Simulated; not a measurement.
Reactions of `O=CN[SiH2]O`.

Program: an electronic-structure code. Geometries: PBE0-D4/def2-TZVP. ΔE: electronic, gas phase. CBS: MP2 limit from def2 TZ/QZ plus the TZ coupled-cluster correction, frozen cores. This one scheme is used for every species. DFT in def2-TZVPP. For Ge outer-core shells are correlated without core-valence functions, which leaves a few kJ/mol of doubt a bond. Scalar relativity is left out up to krypton. One conformer a species, not always the lowest.

```csv
reaction,PBE-D4 (eV),B2PLYP (eV),MP2/CBS(def2) (eV),CCSD(T)/CBS(def2) (eV)
`O=CN[SiH2]O` + CH₃NH₂ → `CN[SiH2]O` + `NC=O`,0.03,0.05,0.08,0.10
`O=CN[SiH2]O` + `S[SiH2]Cl` → `O[SiH2]S[SiH2]Cl` + `NC=O`,-0.15,0.01,-0.07,-0.01
`O=CN[SiH2]O` + `N[SiH3]` → `O[SiH2]N[SiH3]` + `NC=O`,-0.05,-0.04,-0.02,-0.01
`O=CN[SiH2]O` + `[OH][GeH2][OH]` → `O[SiH2][O][GeH2][OH]` + `NC=O`,-0.52,-0.61,-0.56,-0.56
`O=CN[SiH2]O` + `PS` → `O[SiH2]PS` + `NC=O`,0.33,0.55,0.53,0.54
`O=CN[SiH2]O` + `C=C[SiH3]` → `C=C([SiH3])[SiH2]O` + `NC=O`,0.57,0.69,0.68,0.70
```

Largest T1 diagnostic: 0.016, for `NC=O`.

Wall times of runs on species here: PBE0-D4/def2-TZVP vibrational analysis (9 runs), 7 s to 2.4 min each. They ran on 2 to 4 threads of various AMD EPYC, Arm Neoverse and Intel Xeon processors (where recorded). Some shared hosts; development build.
